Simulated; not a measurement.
Question: All-electron atom: the protactinium ion Pa3+ in [Rn] 5f2. All-electron calculation, Dirac Kohn-Sham, exchange-only PBE, spin-unpolarised, spherical densities, finite nucleus; open shells fill j = l - 1/2 first; Fermi nuclear charge, rms radius 5.6995 fm. Program: a radial shooting solver on a logarithmic mesh with Libxc functionals. Some entries of the table are withheld. Estimate them.

orbital  occ.  eigenvalue (hartree)  r(max) (bohr)  <r> (bohr)
1s1/2       2             -4139.859            (1)     0.01388
2s1/2       2             -770.6383        0.04938     0.05750
2p1/2       2             -743.5854        0.03532     0.04660
2p3/2       4             -610.3647        0.04413     0.05669
3s1/2       2             -194.3344         0.1393      0.1497
3p1/2       2             -181.8772         0.1290      0.1406
3p3/2       4             -151.2751         0.1465      0.1588
3d3/2       4             -131.1975         0.1128      0.1370
3d5/2       6             -124.9501         0.1174      0.1424
4s1/2       2             -49.68530         0.3103      0.3258
4p1/2       2             -44.06156         0.3062      0.3243
4p3/2       4             -36.12895         0.3404      0.3605
4d3/2       4             -27.07571         0.3284      0.3579
4d5/2       6             -25.61194         0.3383      0.3688
4f5/2       6                   (2)         0.2887      0.3597
4f7/2       8                   (3)         0.2930      0.3652
5s1/2       2             -11.51765            (4)      0.6831
5p1/2       2              -9.35151         0.6672      0.7118
5p3/2       4              -7.50559         0.7390      0.7911
5d3/2       4              -4.32462         0.8028      0.8919
5d5/2       6              -4.05260         0.8267      0.9205
6s1/2       2              -2.42935          1.387       1.509
6p1/2       2              -1.80594          1.515       1.681
6p3/2       4              -1.49833          1.703       1.899
5f5/2       2              -0.85016          1.102       1.495
5f7/2       0              -0.82302          1.125       1.533
6d3/2       0              -0.78868          2.246       2.623
7s1/2       0              -0.77211          3.184       3.401
6d5/2       0              -0.76215          2.328       2.710

Answer: 
(1) 1s1/2 r(max) (bohr): 0.008290
(2) 4f5/2 eigenvalue (hartree): -13.72469
(3) 4f7/2 eigenvalue (hartree): -13.34740
(4) 5s1/2 r(max) (bohr): 0.6476

Cost: the run behind this took 0.18 s on one thread (processor not recorded).
